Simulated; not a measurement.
The scandium ion Sc4+, 17 electrons, occupied as [Ne] 3s2 3p5.

Method: scalar-relativistic Kohn-Sham, LDA (Slater exchange, VWN5 correlation), spin-polarised, spherical densities, finite nucleus; open shells are filled with parallel spins first; Fermi nuclear charge, rms radius 3.5459 fm; computed with a radial shooting solver on a logarithmic mesh with Libxc functionals.

Energy parts (hartree):
| part | energy |
|---|---|
| total | -757.96394 |
| kinetic | 763.39478 |
| electron-nucleus | -1768.76998 |
| Hartree | 282.97769 |
| exchange-correlation | -35.56643 |

Orbitals (lengths in bohr, moments of r in powers of bohr):
orbital  occ.  eigenvalue (hartree)      <r>
1s up       1             -163.2524  0.07320
1s down     1             -163.2376  0.07320
2s up       1             -19.45902   0.3443
2s down     1             -19.44423   0.3442
2p up       3             -16.34396   0.3078
2p down     3             -16.32565   0.3077
3s up       1              -3.89913    1.032
3s down     1              -3.84590    1.035
3p up       3              -3.08962    1.087
3p down     2              -3.03844    1.091
3d up       0              -1.86784    1.206
3d down     0              -1.82330    1.218
4s up       0              -1.31352    2.452
4s down     0              -1.30103    2.470

The highest occupied level is 3p down at -82.680 eV. The spin density at the nucleus is -0.1103 e/bohr^3 (1s -0.3056, 2s -0.0205, 3s 0.2158). Summed over all electrons, <r^2> = 10.34 bohr^2, which gives a Langevin (diamagnetic) susceptibility term of -8.19 x 10^-6 cm^3/mol. Spin moment in Bohr magnetons: 1.

The run behind this took 0.11 s (wall time) on one thread (processor not recorded).
